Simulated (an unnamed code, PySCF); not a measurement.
C2H2BO, SMILES `C#C[B-]O` (lower singlet) (charge -1, multiplicity 1). This singlet lies 0.37 eV below the relaxed triplet at the level B3LYP-D3(BJ)/def2-TZVPD (PySCF).

Cartesian coordinates (Å):
```xyz
6

C      1.5758     0.2414    -0.0432
C      0.4573    -0.2509     0.0593
B     -0.8932    -0.9708     0.1598
O     -1.9925    -0.1813     0.4934
H      2.6179     0.4003    -0.1938
H     -1.7653     0.7613     0.6270
```
Charge -1, spin multiplicity 1.

The restricted HF start is unstable towards unrestricted orbitals.

Problem. Give the natural occupations of the active orbitals, the CASSCF energy and the corrected energy for frozen-core fic-MRCISD+Q@CASSCF(6e,6o)/aug-cc-pVTZ // B3LYP-D3(BJ)/def2-TZVPD run with the unnamed code.

Solution. 
```
Quantity                                              Value
-----------------------  ----------------------------------
natural occupations      1.98, 1.94, 1.94, 0.06, 0.06, 0.02
CASSCF energy                                  -176.5095 Ha
corrected energy                               -177.0994 Ha
weight of the reference                               0.874
```
